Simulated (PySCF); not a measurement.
Consider `FC/C=N\[SiH3]` (C2H6FNSi). Numbering: `[F:1][CH2:2]/[CH:3]=[N:4]\[SiH3:5]`

Computed at ωB97X-D3(BJ)/def2-TZVP // GFN2-xTB with PySCF (density fitting, grid level 2). ωB97X-D3(BJ) is ωB97X-V with D3(BJ) in place of VV10. Thermal corrections: GFN2-xTB frequencies, unscaled, ideal gas at 298.15 K and 1 bar, quasi-RRHO entropy.

(1) Rank these bonds by dissociation enthalpy, weakest first.
A. C2–C3
B. C3–H
C. Si5–H

Not ranked, since the method can't order them against a listed neighbour: C2–H (357 kJ/mol), N4–Si5 (361 kJ/mol), F1–C2 (413 kJ/mol).

(2) For F1–C2, what are ΔE (electronic) and ΔG(298 K) of the homolysis?

Answers

(1) A (347 kJ/mol), B (375 kJ/mol), C (403 kJ/mol).

(2) ΔE = 424 and ΔG = 369 kJ/mol, beside ΔH = 413 kJ/mol. The radicals are F• and `[CH2]/C=N\[SiH3]`.

Known limits: the order of C2–C3 and C2–H, of C2–H and N4–Si5, of N4–Si5 and C3–H, of Si5–H and F1–C2 is undecided: the gaps lie inside the method's error (some 20 kJ/mol, one structure a species); radicals beside a multiple bond are drawn in one resonance form, and their spin spreads.

Run time: the PySCF run behind this (11 atoms in its input) took 4.3 min on one thread of Intel Xeon at 2.5 GHz, with a peak memory of 0.49 GiB. The host was shared, so the time is rough.
